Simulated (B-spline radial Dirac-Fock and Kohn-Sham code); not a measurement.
# Magnetic form factor of the 3d shell of Rn⁶²⁺

System: Rn⁶²⁺, configuration [Ar] 3d6.

Level of theory: Dirac-Fock orbitals of the configuration average with a finite nucleus; a B-spline atomic structure program. ⟨j_K⟩ is the integral of the 3d radial density with the spherical Bessel function j_K(4πsr), s = sin θ/λ.

```
s (Å⁻¹)    ⟨j0⟩    ⟨j2⟩    ⟨j4⟩
      0  1.0000  0.0000  0.0000
   0.07  0.9992  0.0003  0.0000
   0.09  0.9986  0.0006  0.0000
   0.11  0.9979  0.0008  0.0000
   0.14  0.9966  0.0013  0.0000
   0.18  0.9945  0.0022  0.0000
   0.22  0.9917  0.0033  0.0000
   0.28  0.9866  0.0053  0.0000
   0.35  0.9792  0.0083  0.0000
   0.44  0.9673  0.0130  0.0001
   0.54  0.9512  0.0193  0.0002
   0.68  0.9238  0.0300  0.0004
   0.85  0.8835  0.0454  0.0009
   1.06  0.8247  0.0672  0.0021
   1.33  0.7383  0.0980  0.0048
```

Radial moments of the shell: ⟨r²⟩ = 0.02328, ⟨r⁴⟩ = 0.0009095, ⟨r⁶⟩ = 5.365e-05 in powers of bohr.

Values without a named source are computed, but for edge energies of neutral atoms, which are taken from tables.
